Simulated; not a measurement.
# Molecular dynamics of Li16H

Input file:

```yaml
accuracy: low
crystal:
  lattice:
    - [6.98, 0.0, 0.0]
    - [0.0, 6.98, 0.0]
    - [0.0, 0.0, 6.98]
  atoms:
    - { symbol: Li, position: [-0.00777747, -0.01100371, -3.432e-05] }
    - { symbol: Li, position: [0.50791515, -0.01121867, -3.459e-05] }
    - { symbol: Li, position: [-0.00112815, 0.4988317, -2.85e-05] }
    - { symbol: Li, position: [0.00372382, 0.0030383, 0.49990611] }
    - { symbol: Li, position: [0.25005704, 0.24882805, 0.24690807] }
    - { symbol: Li, position: [0.50059644, 0.49809158, -2.593e-05] }
    - { symbol: Li, position: [0.49633321, 0.00313395, 0.49990479] }
    - { symbol: Li, position: [0.75009281, 0.25105002, 0.24867211] }
    - { symbol: Li, position: [-0.0033094, 0.50117608, 0.49998376] }
    - { symbol: Li, position: [0.25027819, 0.74670423, 0.25369515] }
    - { symbol: Li, position: [0.25005957, 0.24887362, 0.75296718] }
    - { symbol: Li, position: [0.50368626, 0.50130392, 0.49998619] }
    - { symbol: Li, position: [0.75009002, 0.76164606, 0.24102068] }
    - { symbol: Li, position: [0.75009519, 0.25079147, 0.75151926] }
    - { symbol: Li, position: [0.25027716, 0.74673519, 0.74628589] }
    - { symbol: Li, position: [0.75008995, 0.76158059, 0.75894307] }
    - { symbol: H, position: [0.75152431, 0.87820889, -0.00056142] }
basis:
  ecutwfc: 500.0
kpoints:
  mp_grid: { grid: [2, 2, 2] }
hamiltonian:
  xc: r2scan
scf:
  occupations: { method: fermi_dirac, width: 0.15 }
  lower_state_search: "off"
md:
  timestep: 0.75
  n_steps: 40
  ensemble: nvt_langevin
  temperature: 900.0
  initial_velocities: maxwell_boltzmann
  seed: 664411
  friction: 0.05
```

Launched with:

```bash
$ dft run input.yaml --threads 1 --pin off --max-ram 3072MiB --backend cpu --events-out ev --progress --plain --runs-dir out
```

It starts from a relaxed structure.

Output, in part (step lines):

```
md step     0: t =     0.00 fs  T =   847.1 K  F+E_penalty+E_count = -3298.53386480 eV  E_kin = 1.861344 eV  (7 SCF iters)
md step     1: t =     0.75 fs  T =   935.9 K  F+E_penalty+E_count = -3298.53047158 eV  E_kin = 2.056459 eV  (7 SCF iters)
md step     2: t =     1.50 fs  T =   953.1 K  F+E_penalty+E_count = -3298.51894092 eV  E_kin = 2.094296 eV  (7 SCF iters)
md step     3: t =     2.25 fs  T =  1004.3 K  F+E_penalty+E_count = -3298.49886602 eV  E_kin = 2.206767 eV  (7 SCF iters)
md step     4: t =     3.00 fs  T =  1009.8 K  F+E_penalty+E_count = -3298.47090674 eV  E_kin = 2.218995 eV  (7 SCF iters)
md step     5: t =     3.75 fs  T =   954.9 K  F+E_penalty+E_count = -3298.43590165 eV  E_kin = 2.098286 eV  (5 SCF iters)
md step     6: t =     4.50 fs  T =   865.6 K  F+E_penalty+E_count = -3298.39745948 eV  E_kin = 1.902000 eV  (5 SCF iters)
md step     7: t =     5.25 fs  T =   903.2 K  F+E_penalty+E_count = -3298.35362071 eV  E_kin = 1.984654 eV  (5 SCF iters)
md step     8: t =     6.00 fs  T =   849.2 K  F+E_penalty+E_count = -3298.30273421 eV  E_kin = 1.866112 eV  (5 SCF iters)
md step     9: t =     6.75 fs  T =   892.0 K  F+E_penalty+E_count = -3298.24793626 eV  E_kin = 1.959999 eV  (6 SCF iters)
md step    10: t =     7.50 fs  T =   983.2 K  F+E_penalty+E_count = -3298.18491958 eV  E_kin = 2.160606 eV  (7 SCF iters)
md step    11: t =     8.25 fs  T =   981.9 K  F+E_penalty+E_count = -3298.11648113 eV  E_kin = 2.157717 eV  (5 SCF iters)
md step    12: t =     9.00 fs  T =  1047.2 K  F+E_penalty+E_count = -3298.05074830 eV  E_kin = 2.301157 eV  (5 SCF iters)
md step    13: t =     9.75 fs  T =   975.9 K  F+E_penalty+E_count = -3297.99178783 eV  E_kin = 2.144520 eV  (5 SCF iters)
md step    14: t =    10.50 fs  T =   945.8 K  F+E_penalty+E_count = -3297.94146673 eV  E_kin = 2.078336 eV  (5 SCF iters)
md step    15: t =    11.25 fs  T =   990.6 K  F+E_penalty+E_count = -3297.90962412 eV  E_kin = 2.176655 eV  (6 SCF iters)
md step    16: t =    12.00 fs  T =   977.0 K  F+E_penalty+E_count = -3297.89199448 eV  E_kin = 2.146903 eV  (5 SCF iters)
md step    17: t =    12.75 fs  T =   982.5 K  F+E_penalty+E_count = -3297.88235802 eV  E_kin = 2.159050 eV  (5 SCF iters)
md step    18: t =    13.50 fs  T =   997.8 K  F+E_penalty+E_count = -3297.88357433 eV  E_kin = 2.192663 eV  (5 SCF iters)
md step    19: t =    14.25 fs  T =  1081.7 K  F+E_penalty+E_count = -3297.88809016 eV  E_kin = 2.377010 eV  (5 SCF iters)
md step    20: t =    15.00 fs  T =  1129.5 K  F+E_penalty+E_count = -3297.89470996 eV  E_kin = 2.481971 eV  (7 SCF iters)
md step    21: t =    15.75 fs  T =  1038.7 K  F+E_penalty+E_count = -3297.89823441 eV  E_kin = 2.282386 eV  (5 SCF iters)
md step    22: t =    16.50 fs  T =  1028.8 K  F+E_penalty+E_count = -3297.88794525 eV  E_kin = 2.260664 eV  (6 SCF iters)
md step    23: t =    17.25 fs  T =  1126.6 K  F+E_penalty+E_count = -3297.86063543 eV  E_kin = 2.475674 eV  (5 SCF iters)
md step    24: t =    18.00 fs  T =  1097.2 K  F+E_penalty+E_count = -3297.81143002 eV  E_kin = 2.410927 eV  (5 SCF iters)
md step    25: t =    18.75 fs  T =  1001.7 K  F+E_penalty+E_count = -3297.74648907 eV  E_kin = 2.201220 eV  (5 SCF iters)
md step    26: t =    19.50 fs  T =   897.5 K  F+E_penalty+E_count = -3297.67375951 eV  E_kin = 1.972148 eV  (5 SCF iters)
md step    27: t =    20.25 fs  T =   901.7 K  F+E_penalty+E_count = -3297.59404076 eV  E_kin = 1.981345 eV  (5 SCF iters)
md step    28: t =    21.00 fs  T =   880.9 K  F+E_penalty+E_count = -3297.50884375 eV  E_kin = 1.935651 eV  (5 SCF iters)
md step    29: t =    21.75 fs  T =   789.6 K  F+E_penalty+E_count = -3297.42621168 eV  E_kin = 1.734985 eV  (5 SCF iters)
md step    30: t =    22.50 fs  T =   640.8 K  F+E_penalty+E_count = -3297.35146388 eV  E_kin = 1.408074 eV  (6 SCF iters)
md step    31: t =    23.25 fs  T =   574.4 K  F+E_penalty+E_count = -3297.29833827 eV  E_kin = 1.262215 eV  (5 SCF iters)
md step    32: t =    24.00 fs  T =   457.9 K  F+E_penalty+E_count = -3297.26532918 eV  E_kin = 1.006101 eV  (5 SCF iters)
md step    33: t =    24.75 fs  T =   462.5 K  F+E_penalty+E_count = -3297.24274269 eV  E_kin = 1.016233 eV  (5 SCF iters)
md step    34: t =    25.50 fs  T =   513.4 K  F+E_penalty+E_count = -3297.22573551 eV  E_kin = 1.128251 eV  (5 SCF iters)
md step    35: t =    26.25 fs  T =   548.3 K  F+E_penalty+E_count = -3297.21457951 eV  E_kin = 1.204782 eV  (5 SCF iters)
md step    36: t =    27.00 fs  T =   502.0 K  F+E_penalty+E_count = -3297.20831145 eV  E_kin = 1.103198 eV  (5 SCF iters)
md step    37: t =    27.75 fs  T =   526.6 K  F+E_penalty+E_count = -3297.20674166 eV  E_kin = 1.157240 eV  (5 SCF iters)
md step    38: t =    28.50 fs  T =   520.9 K  F+E_penalty+E_count = -3297.21717182 eV  E_kin = 1.144736 eV  (5 SCF iters)
md step    39: t =    29.25 fs  T =   535.7 K  F+E_penalty+E_count = -3297.22742581 eV  E_kin = 1.177181 eV  (5 SCF iters)
md step    40: t =    30.00 fs  T =   542.3 K  F+E_penalty+E_count = -3297.22539082 eV  E_kin = 1.191556 eV  (6 SCF iters)
```

All steps were run. The mean temperature of the second half is 17 % below the set value. A run of 0.03 ps of so small a system gives no equilibrium averages. Limits of this set-up: coarse k mesh, odd electron count without spin, low accuracy level.

Mean squared displacements from the first frame to the last, about the centre of mass: Li 0.15 Å², H 0.62 Å².

Last frame:

```xyz
17
Lattice="6.9800 0.0000 0.0000 0.0000 6.9800 0.0000 0.0000 0.0000 6.9800" Properties=species:S:1:pos:R:3
Li -0.015 0.143 0.194
Li 3.438 -0.002 0.188
Li 0.237 3.260 0.321
Li -0.018 0.333 3.628
Li 1.572 1.647 1.540
Li 3.706 4.000 0.127
Li 3.436 -0.186 3.451
Li 4.690 1.924 1.859
Li -0.002 3.469 3.395
Li 1.392 5.143 1.175
Li 1.716 2.224 5.412
Li 3.324 3.484 3.200
Li 5.309 5.708 1.822
Li 5.152 2.030 5.140
Li 1.863 4.958 5.047
Li 5.389 5.178 5.475
H 4.954 5.473 0.127
```

Run time: 11 min on 1 thread of Arm Neoverse V2, on a shared host, peak memory 0.66 GiB.
